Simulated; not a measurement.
Results of a calculation; reference values are marked as such.
Species: Am52+. Configuration: [Kr] 4d7 (the NIST ground configuration).

Code: a radial shooting solver on a logarithmic mesh with Libxc functionals. Model: scalar-relativistic Kohn-Sham, PBEsol, spin-unpolarised, spherical densities, point nucleus.

Energy parts (hartree):
| part | energy |
|---|---|
| total | -28435.8340 |
| kinetic | 34348.1074 |
| electron-nucleus | -68163.5743 |
| Hartree | 5762.5159 |
| exchange-correlation | -382.8829 |

Orbitals (lengths in bohr, moments of r in powers of bohr; r(max) is where P^2 peaks; r(90%) holds 90 % of the orbital's charge):
| orbital | occ. | eigenvalue (hartree) | r(90%) | <r^4> | r(max) |
|---|---|---|---|---|---|
| 1s | 2 | -4714.295 | 0.0241 | 1.640e-07 | 0.007642 |
| 2s | 2 | -971.5830 | 0.0853 | 0.00002209 | 0.04589 |
| 2p | 6 | -814.5392 | 0.0840 | 0.00002085 | 0.03962 |
| 3s | 2 | -318.4127 | 0.205 | 0.0007480 | 0.1297 |
| 3p | 6 | -274.9040 | 0.215 | 0.0009008 | 0.1332 |
| 3d | 10 | -240.0082 | 0.202 | 0.0006829 | 0.1088 |
| 4s | 2 | -143.2487 | 0.402 | 0.01143 | 0.2780 |
| 4p | 6 | -127.5943 | 0.428 | 0.01457 | 0.2943 |
| 4d | 7 | -113.7966 | 0.435 | 0.01521 | 0.2899 |

The highest occupied level is 4d at -3096.6 eV. For comparison, the ionisation energy in NIST's Atomic Spectra Database is 3101 eV (theoretical). In exact Kohn-Sham theory the highest level is minus the ionisation energy; the functional's error, spin-orbit coupling or QED terms that a run lacks, the filling of open shells and the uncertainty of a tabulated value can all part the two. Summed over all electrons, <r^2> = 1.922 bohr^2, which gives a Langevin (diamagnetic) susceptibility term of -1.52 x 10^-6 cm^3/mol. The density falls to 0.001 e/bohr^3 at r = 0.84 bohr.

Beside tabulated values, note that spin-unpolarised runs miss the spin-polarisation part of the exchange energy of open shells, and scalar-relativistic runs lack spin-orbit coupling.

Time and hardware: the calculation behind this took 0.11 s (wall time) on one thread (processor not recorded).
